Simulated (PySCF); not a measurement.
Method used: PBE0/pcSseg-1 in PySCF (dipole) on a GFN2-xTB geometry, gas phase. One conformer each; commonest isotopes, rigid rotors.

Species:
1. `[CH3:1]/[CH:2]=[C:3]1\[CH2:4][SiH2:5][C@H:6]1[CH:7]([F:8])[F:9]` with Si5–C6–C7–F8 41°
2. `[CH3:1][CH2:2][c:3]1[cH:4][cH:5][n:6][n:7][c:8]1[S:9][CH3:10]` with C1–C2–C3–C4 95°, N7–C8–S9–C10 1°
3. `[cH:1]1[cH:2][c:3](-[c:4]2[cH:5][cH:6][s:7][cH:8]2)[cH:9][cH:10][n:11]1` with C2–C3–C4–C5 149°
4. `[F:1][C:2]([F:3])([F:4])[CH2:5][N:6]=[C:7]1[CH2:8][CH2:9][CH2:10][CH2:11]1` with C2–C5–N6–C7 95°, N6–C7–C8–C9 -174°, C7–C8–C9–C10 -29°, C8–C9–C10–C11 38°, C9–C10–C11–C7 -33°

Rotational constants (MHz) and dipole components (D):

| set | A | B | C | μa | μb | μc |
| --- | --- | --- | --- | --- | --- | --- |
| P | 3304 | 526.4 | 463.1 | 2.40 | 0.37 | 0.11 |
| Q | 2635 | 566.0 | 531.7 | 2.82 | 1.17 | 1.30 |
| R | 1399 | 1187 | 682.3 | 1.33 | 2.54 | 0.41 |
| S | 1923 | 998.2 | 776.6 | 2.15 | 0.29 | 0.80 |

Q: Match each set to its species.

A: P = 3, Q = 4, R = 2, S = 1.

- 1 (set S): mass 148.1 u, 9 heavy atoms, longest extent 6.6 Å, C1, asymmetric top, Ia, Ib, Ic = 262.7, 506.3, 650.7 u·Å².
- 2 (set R): mass 154.1 u, 10 heavy atoms, longest extent 7.0 Å, C1, asymmetric top, Ia, Ib, Ic = 361.2, 425.9, 740.7 u·Å².
- 3 (set P): mass 161.0 u, 11 heavy atoms, longest extent 7.9 Å, C1, near-prolate asymmetric top, Ia, Ib, Ic = 152.9, 960.2, 1091.4 u·Å².
- 4 (set Q): mass 165.1 u, 11 heavy atoms, longest extent 7.6 Å, C1, near-prolate asymmetric top, Ia, Ib, Ic = 191.8, 892.9, 950.6 u·Å².

Each constant is 505379 MHz·u·Å² over a principal moment. Point groups hold within 0.08 Å; constants that symmetry makes equal can differ a little in the computed geometry, and forbidden dipole components can keep a residue. No structure here is proved a minimum.

Cost: 4 timed runs behind this (PBE0/pcSseg-1 NMR shielding; inputs of 18 to 21 atoms) needed 37 to 74 s of wall time each, on one thread of Intel Xeon at 2.7 GHz (where recorded). Some hosts were shared with other jobs.
